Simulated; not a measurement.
The hassium ion Hs2+, configuration [Rn] 5f14 6d6 (not the ground configuration). All-electron calculation, scalar-relativistic Kohn-Sham, LDA (Slater exchange, Perdew-Wang correlation), spin-polarised, spherical densities, point nucleus; open shells are filled with parallel spins first (spin-orbit coupling, left out, can overturn this in heavy ions). Program: a radial shooting solver on a logarithmic mesh with Libxc functionals.

Normalised radial functions P(r) = r R(r), r in bohr:

r          6s down    6p up
0.0006298   0.1041   0.0024
0.0009937   0.1301   0.0048
0.001555    0.1564   0.0095
0.002454    0.1774   0.0188
0.003872    0.1796   0.0366
0.006108    0.1419   0.0684
0.009638    0.0414   0.1191
0.01521    -0.1189   0.1819
0.0238     -0.2512   0.2136
0.03755    -0.1715   0.1227
0.05924     0.1923  -0.1362
0.09347     0.3254  -0.2821
0.1475     -0.2737   0.1075
0.2308     -0.3325   0.3723
0.3642      0.6407  -0.3470
0.5746     -0.0564  -0.3325
0.9066     -1.2089   0.8202
1.43       -0.6708   0.9239
2.239      -0.1018   0.3123
3.532      -0.0031   0.0310
5.573      0.0000   0.0005

6s down: eigenvalue -122.85 eV, 5 radial nodes at r = 0.0110, 0.0477, 0.124, 0.270, 0.565 bohr, <r> = 1.02 bohr, 90 % of the charge inside 1.44 bohr. 6p up: eigenvalue -65.545 eV, 4 radial nodes at r = 0.0478, 0.135, 0.304, 0.659 bohr, <r> = 1.29 bohr, 90 % of the charge inside 1.86 bohr.

Run time: the run behind this needed 0.4 s of wall time on one thread (processor not recorded).
